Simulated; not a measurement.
Isolated molecules relaxed with PBE0-D4/def2-TZVP; ΔE leaves out vibrations. CBS: MP2 limit from def2 TZ/QZ plus the TZ coupled-cluster correction, frozen cores. DFT in def2-TZVPP. B3LYP here is the variant with VWN-RPA as its local correlation; programs differ in this. HSE06 is defined as in plane-wave codes. Each species was taken in one conformer, which may not be the lowest.

Consider the redistribution: `BC[SiH3]` + `F[Si](F)(F)[AlH2]` → `BC[SiH2]F` + `F[SiH](F)[AlH2]`.

| level | ΔE (kJ/mol) | difference from CCSD(T)/CBS |
| --- | --- | --- |
| LDA (SPW92) | 39.0 | 6.1 |
| PBE-D4 | 34.3 | 1.4 |
| revPBE-D4 | 34.9 | 2.0 |
| BLYP-D4 | 32.4 | -0.5 |
| r2SCAN-D4 | 35.1 | 2.2 |
| B97M-V | 33.6 | 0.7 |
| PBE0-D4 | 34.0 | 1.1 |
| B3LYP-D4 | 32.1 | -0.8 |
| r2SCANh-D4 | 35.0 | 2.1 |
| HSE06-D4 | 34.0 | 1.1 |
| BHLYP-D4 | 31.3 | -1.6 |
| CAM-B3LYP-D4 | 32.1 | -0.8 |
| ωB97X-V | 31.6 | -1.3 |
| B2PLYP | 31.6 | -1.3 |
| PBE-QIDH | 33.5 | 0.6 |
| revPBE | 31.3 | -1.6 |
| BLYP | 29.8 | -3.1 |
| r2SCAN | 34.9 | 2.0 |
| PBE0 | 33.1 | 0.2 |
| B3LYP | 30.3 | -2.6 |
| r2SCANh | 34.8 | 1.9 |
| r2SCAN0 | 34.6 | 1.7 |
| BHLYP | 29.9 | -3.0 |
| CAM-B3LYP | 31.1 | -1.8 |
| LC-ωPBE | 31.8 | -1.1 |
| RPA@PBE/def2-TZVPP | 30.9 | -2.0 |
| HF/def2-SVP | 25.1 | -7.8 |
| MP2/def2-SVP | 33.6 | 0.7 |
| CCSD/def2-SVP | 32.2 | -0.7 |
| CCSD(T)/def2-SVP | 33.2 | 0.3 |
| HF/def2-TZVPP | 27.4 | -5.5 |
| MP2/def2-TZVPP | 33.6 | 0.7 |
| SCS-MP2/def2-TZVPP | 31.2 | -1.7 |
| CCSD/def2-TZVPP | 33.2 | 0.3 |
| HF/def2-QZVPP | 27.7 | -5.2 |
| MP2/def2-QZVPP | 32.8 | -0.1 |
| SCS-MP2/def2-QZVPP | 30.5 | -2.4 |
| HF/CBS(def2) | 27.7 | -5.2 |
| MP2/CBS(def2) | 32.2 | -0.7 |
| CCSD/CBS(def2) | 31.8 | -1.1 |
| CCSD(T)/CBS | 32.9 | 0 |

Largest T1 diagnostic among the species: 0.012.

Leaving LDA and LC-ωPBE aside and taking each functional with its dispersion term where it has one, the values spread over 3.8 kJ/mol, from BHLYP-D4 to r2SCAN-D4. LDA lies +5.8 kJ/mol from PBE without D4. In def2-TZVPP, CCSD(T) changes the Hartree–Fock value by +6.8 kJ/mol (the triples alone add +1.1 kJ/mol) and MP2 changes it by +6.1 kJ/mol.

CCSD(T)/CBS has its own doubt, a few kJ/mol and more with outer-core shells, so smaller differences from it don't rank the levels.

Wall-clock times of runs on species here (7 to 10 atoms): revPBE-D4/def2-TZVPP single point (4 runs), 2 to 6 s each; LC-wPBE/def2-TZVPP single point (4 runs), 2.6 to 8 s each; CCSD(T)/def2-SVP single point (4 runs), 1.9 to 7 s each; r2SCANh-D4/def2-TZVPP single point (4 runs), 4.2 to 11 s each; MP2/def2-QZVPP single point (4 runs), 18 to 46 s each; PBE0-D4/def2-TZVP vibrational analysis (4 runs), 96 s to 3.3 min each. They ran on 2 threads of various Arm Neoverse and Intel Xeon processors. The hosts were shared with other jobs. The program was a development build.
